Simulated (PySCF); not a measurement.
N$_{2}$ (SMILES N#N), singlet, geometry from GFN2-xTB; MP2/aug-cc-pVDZ (PySCF).

A correct input:

The PySCF input:
```python
from pyscf import gto, scf, mp

mol = gto.M(
    atom='''
N    -0.000000   -0.000000   -0.549110
N     0.000000    0.000000    0.549110
''',
    basis='aug-cc-pvdz',
    charge=0,
    spin=0,
    verbose=4,
)

mf = scf.RHF(mol)
mf.kernel()

pt = mp.MP2(mf)
pt.kernel()
print('E(MP2) = %.10f' % pt.e_tot)
```

It converges to -109.28266 Eh.

Edit:
```diff
     atom='''
-N    -0.000000   -0.000000   -0.549110
-N     0.000000    0.000000    0.549110
+N    -0.00000000   -0.00000000   -1.03766791
+N     0.00000000    0.00000000    1.03766791
 ''',
```

Task: What does the program do after this edit?

Result: Coordinates in bohr were typed where the program reads ångström. The run ends without an error, but with the wrong result: -109.20620 Eh against -109.28266 Eh for the correct input (47.98 kcal/mol). Signs: nuclear repulsion 12.49 Eh in place of 23.61 Eh; MP2 correlation energy -0.8965 Eh in place of -0.3221 Eh.

Edit:
```diff
     charge=0,
-    spin=0,
+    spin=2,
 )
-mf = scf.RHF(mol)
+mf = scf.UHF(mol)
 mf.kernel()
```

Task: What happens when this is run?

Result: The spin was typed as 2, another state of the same parity. The run ends without an error, but with the wrong result: -108.97941 Eh against -109.28266 Eh for the correct input (190.3 kcal/mol). Signs: electrons (alpha, beta) 8, 6 in place of 7, 7; <S^2> 2.02 in place of 0.00; MP2 correlation energy -0.3056 Eh in place of -0.3221 Eh.

Edit:
```diff
 mf = scf.RHF(mol)
-mf.kernel()
+mf.kernel
+print('E =', mf.e_tot)
```

Task: What happens when this is run?

Result: mf.kernel was named but not called. The script prints E = 0, as no SCF has run by then; the correlated step runs the SCF itself and ends at -109.28266 Eh, so the printed SCF energy alone is wrong.

Edit:
```diff
     basis='aug-cc-pvdz',
-    charge=0,
+    charge=1,
     spin=0,
```

Task: What happens when this is run?

Result: The charge was typed as 1. The program stops before any SCF cycle: `RuntimeError: Electron number 13 and spin 0 are not consistent`.
